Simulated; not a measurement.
Consider the formal exchange of groups at the Sb–O bond: `CC[O][SbH][CH3]` + `CCN` → `[CH3][SbH][CH2]N` + `CCOC`.

Calculated with an electronic-structure code (gas phase, PBE0-D4/def2-TZVP geometries, no zero-point term in ΔE). CCSD(T)/CBS is the MP2 limit (def2-TZVPP, def2-QZVPP) plus CCSD(T) − MP2 in def2-TZVPP, frozen cores. DFT in def2-TZVPP. B3LYP here is the variant with VWN-RPA as its local correlation; programs differ in this. Elements past krypton have def2 core potentials. For Sb outer-core shells are correlated without core-valence functions, which leaves a few kJ/mol of doubt a bond. Each species was taken in one conformer, which may not be the lowest.

```json
{"level": "r2SCAN-D4", "ΔE (kcal/mol)": "18.1"}
{"level": "PBE0-D4", "ΔE (kcal/mol)": "17.4"}
{"level": "B3LYP-D4", "ΔE (kcal/mol)": "18.5"}
{"level": "r2SCAN", "ΔE (kcal/mol)": "18.0"}
{"level": "PBE0", "ΔE (kcal/mol)": "17.0"}
{"level": "HF/def2-TZVPP", "ΔE (kcal/mol)": "19.7"}
{"level": "MP2/def2-QZVPP", "ΔE (kcal/mol)": "19.6"}
{"level": "CCSD/CBS(def2)", "ΔE (kcal/mol)": "19.8"}
```

**Question.** What does CCSD(T)/CBS give? (An estimate is asked.)

**Answer.** Computed: +19.5 kcal/mol. The listed levels differ from it by -1.4, -2.1, -1.0, -1.5, -2.5, 0.2, 0.1, 0.3 kcal/mol.

Largest T1 diagnostic among the species: 0.013.

In def2-TZVPP, CCSD(T) changes the Hartree–Fock value by −1.4 kcal/mol (the triples alone add −0.2 kcal/mol) and MP2 changes it by −1.0 kcal/mol.

CCSD(T)/CBS has its own doubt, a few kJ/mol and more with outer-core shells, so smaller differences from it don't rank the levels.

Wall times of runs on species here (10 to 14 atoms): PBE0-D4/def2-TZVPP single point (4 runs), 1.2 to 4.3 s each on 2 to 4 threads, plus one NVIDIA H100 GPU for one of the runs; PBE0-D4/def2-TZVP vibrational analysis (2 runs), 47 s to 5.2 min each on 2 threads. They ran on AMD EPYC 7R13 or Arm Neoverse V1 (where recorded). Some hosts and some GPUs were shared, so the times are rough. The program was a development build.
